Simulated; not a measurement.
Values are calculated unless marked as measured or tabulated.
Ac+, configuration [Rn] 5f0.5 7s1.5 (fractional occupations, a model configuration).

Level of theory: non-relativistic Kohn-Sham, r2SCAN, spin-unpolarised, spherical densities, point nucleus; meta-GGA in the generalised Kohn-Sham scheme; relativity is left out, which matters for an element this heavy (a radial shooting solver on a logarithmic mesh with Libxc functionals).

Energy parts (Ry):
total: -47453.0725
kinetic: 47443.1855
electron-nucleus: -112565.3507
Hartree: 18494.9556
exchange-correlation: -825.8628

Orbitals (lengths in bohr, moments of r in powers of bohr; <r^-3> diverges for s and p1/2; r(max) is where P^2 peaks):
orbital  occ.  eigenvalue (Ry)  <r^-3>   r(max)       <r^4>
1s          2        -6897.893       -  0.01128   3.753e-07
2s          2        -1189.636       -  0.06109  0.00005908
2p          6        -1149.005   25350  0.04733  0.00003673
3s          2        -296.7330       -   0.1654    0.001921
3p          6        -277.0718    5704   0.1552    0.001675
3d         10        -240.4076    1030   0.1213    0.001081
4s          2        -73.69770       -   0.3624     0.03811
4p          6        -64.69059    1444   0.3597     0.03967
4d         10        -47.98003   237.4   0.3483     0.04253
4f         14        -25.05226   59.18   0.2994     0.04741
5s          2        -16.07482       -   0.7579      0.7283
5p          6        -12.69558   320.8   0.7846      0.9062
5d         10         -6.87403   42.92   0.8545       1.626
5f        0.5         -0.72922   4.310    1.144       22.13
6s          2         -2.83253       -    1.658       19.33
6p          6         -1.91265   50.39    1.823       32.19
7s        1.5         -0.56976       -    4.161       763.7

The highest occupied level is 7s at -7.752 eV. Virial ratio -V/T = 2.00021. The density falls to 0.001 e/bohr^3 at r = 5.27 bohr.

Cost: the calculation behind this took 0.19 s of wall time on one thread of Arm Neoverse N1. The host was shared with other jobs, which can slow a run.
